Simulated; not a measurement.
Cost and result up the ladder for Cr(C6H5SMe)(CO)3 (C₁₀H₈CrO₃S) (23 atoms). Total charge 0; singlet. Geometry: PBE-D4/def2-SVP.

Cartesian coordinates in Å:
```
Cr -0.5229 0.5938 0.6891
C 0.6313 -1.0923 -0.2491
S 0.1583 -2.4217 -1.3142
C -0.0648 -1.6063 -2.9208
C 0.4878 -1.3272 1.1559
C 0.8890 -0.3286 2.0854
C 1.4514 0.9012 1.6441
C 1.5376 1.1474 0.2463
C 1.1531 0.1572 -0.7036
H -0.4519 -2.3941 -3.5946
H 0.8895 -1.2269 -3.3355
H -0.8167 -0.7965 -2.8499
H 0.0265 -2.2601 1.5073
H 0.7389 -0.5064 3.1601
H 1.7331 1.6785 2.3664
H 1.9016 2.1199 -0.1153
H 1.2271 0.3796 -1.7747
C -0.9643 2.2988 0.2036
O -1.2341 3.3932 -0.1080
C -1.6457 0.7803 2.1204
O -2.3546 0.8980 3.0422
C -1.9413 0.0004 -0.2998
O -2.8287 -0.3880 -0.9552
```

The program on 2 threads of AMD EPYC 7R13 on a shared host and a share (18 GiB) of an NVIDIA H100 80GB HBM3. Times are rough, and most runs start from the orbitals of an earlier one. No level here is sound enough to serve as a yardstick. Binding counts from free atoms at the same level (Cr septet, C triplet, S triplet, H doublet, O triplet; other spins of the atoms weren't run), without zero-point energy or a counterpoise term.

Single mean-field runs in def2-TZVP are fitted with def2-universal-jkfit.

Run but left out: PBE-QIDH/def2-TZVP (restricted singlet, unstable in another Hartree–Fock run and untested here); MP2/def2-TZVP, CCSD(T)/def2-SVP (restricted singlet, unstable towards broken spin symmetry).

```tsv
level	functions	binding energy per atom (eV)	remarks
r2SCAN-D4/def2-TZVP (with forces)	533	4.98	restricted SCF unstable in HF
r2SCANh-D4/def2-TZVP	533	4.90	restricted SCF unstable in HF
PBE0-D4/def2-SVP	271	5.03	restricted SCF unstable in HF
LDA (SPW92)/def2-TZVP	533	5.87	restricted SCF unstable in HF
PBE0-D4/def2-TZVP	533	4.96	restricted SCF unstable in HF
PBE-D4/def2-SVP	271	5.28	restricted SCF unstable in HF
PBE-D4/def2-TZVP (with forces)	533	5.20	–
```

**Question.** Estimate how long each takes.

**Answer.** PBE-D4/def2-SVP 2.2 s; PBE0-D4/def2-SVP 2.2 s; PBE0-D4/def2-TZVP 2.5 s; LDA (SPW92)/def2-TZVP 3 s; PBE-D4/def2-TZVP (with forces) 3.1 s; r2SCAN-D4/def2-TZVP (with forces) 4.1 s; r2SCANh-D4/def2-TZVP 4.4 s. On shared hardware such times vary by a factor of up to 3.
